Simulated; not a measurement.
All-electron atom: the mercury ion Hg6+ in [Xe] 4f14 5d6.

All-electron calculation, Dirac Kohn-Sham, PBEsol, spin-unpolarised, spherical densities, point nucleus; open shells are shared between the two j in proportion to 2j + 1. Program: a radial shooting solver on a logarithmic mesh with Libxc functionals.

Energy parts (hartree):
part                       energy
total                 -19647.1687
kinetic                22676.7353
electron-nucleus      -49347.4340
Hartree                 7388.7466
exchange-correlation    -365.2166

Orbitals (lengths in bohr, moments of r in powers of bohr; r(max) is where P^2 peaks; r(90%) holds 90 % of the orbital's charge):
orbital  occ.  eigenvalue (hartree)   r(max)  r(90%)
1s1/2       2             -3054.170  0.01022  0.0304
2s1/2       2             -543.5454  0.05936   0.109
2p1/2       2             -521.5892  0.04362  0.0950
2p3/2       4             -450.0371  0.05111   0.107
3s1/2       2             -131.4359   0.1670   0.265
3p1/2       2             -121.5624   0.1558   0.257
3p3/2       4             -105.7132   0.1710   0.279
3d3/2       4             -89.39125   0.1330   0.252
3d5/2       6             -85.99465   0.1372   0.259
4s1/2       2             -31.40408   0.3762   0.573
4p1/2       2             -27.17471   0.3742   0.583
4p3/2       4             -23.34242   0.4053   0.631
4d3/2       4             -16.43654   0.3976   0.660
4d5/2       6             -15.72180   0.4071   0.676
4f5/2       6              -6.82729   0.3639   0.763
4f7/2       8              -6.67247   0.3684   0.774
5s1/2       2              -7.48973   0.8251    1.27
5p1/2       2              -6.06758   0.8671    1.37
5p3/2       4              -5.35451   0.9422    1.48
5d3/2     2.4              -3.33673    1.089    1.83
5d5/2     3.6              -3.24297    1.117    1.87
5f5/2       0              -1.49038    1.804    3.17
5f7/2       0              -1.48325    1.821    3.19
6s1/2       0              -2.60402    1.819    2.72
6p1/2       0              -2.18836    2.001    3.00
6p3/2       0              -2.03734    2.155    3.20
6d3/2       0              -1.46032    2.690    3.97
6d5/2       0              -1.43837    2.737    4.03

The highest occupied level is 5d5/2 at -88.246 eV. The density falls to 0.001 e/bohr^3 at r = 2.80 bohr. Summed over all electrons, <r^2> = 27.97 bohr^2, which gives a Langevin (diamagnetic) susceptibility term of -22.2 x 10^-6 cm^3/mol. For comparison, the ionisation energy in NIST's Atomic Spectra Database is 93 eV (measured). In exact Kohn-Sham theory the highest level is minus the ionisation energy, but local and semilocal functionals leave it too shallow, through self-interaction and a potential that decays too fast; potentials with the right tail come closer.

Beside tabulated values, note that spin-unpolarised runs miss the spin-polarisation part of the exchange energy of open shells.

Time and hardware: the calculation behind this took 0.21 s (wall time) on one thread (processor not recorded).
